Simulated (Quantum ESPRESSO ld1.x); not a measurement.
Question: These are the eigenvalues of the occupied orbitals of an atom or ion with whole-number occupations (eV). Calculated with ld1.x of Quantum ESPRESSO 7.5: Dirac Kohn-Sham, PW91, spin-unpolarised, spherical densities, point nucleus.

orbital   eigenvalue
1s1/2    -154186.364
2s1/2     -30382.823
2p1/2     -29384.856
2p3/2     -22537.018
3s1/2      -8174.056
3p1/2      -7725.764
3p3/2      -6101.239
3d3/2      -5434.925
3d5/2      -5131.412
4s1/2      -2448.865
4p1/2      -2241.513
4p3/2      -1793.703
4d3/2      -1478.388
4d5/2      -1400.520
4f5/2       -985.503
4f7/2       -963.436
5s1/2       -814.108
5p1/2       -726.798
5p3/2       -604.438
5d3/2       -477.768
5d5/2       -458.948
6s1/2       -347.990
5f5/2       -310.140
5f7/2       -306.167

Which element is it, and in what charge state? The configuration may be excited. Open shells, if any, fill j = l - 1/2 first.

Answer: Z = 103, lawrencium, charge +16: Lr16+ in [Hg] 5f7. The list shows which subshells hold electrons but not how many an open one holds; the 1s level, -5666.2 hartree, gives Z - s = 106.5 by -(Z - s)^2/2, which with screening and relativity narrows Z to a few neighbours, and the depths of the outer levels then fix element, charge and occupations together.

Run time: the calculation behind this took 1.7 s of wall time on one thread (processor not recorded).
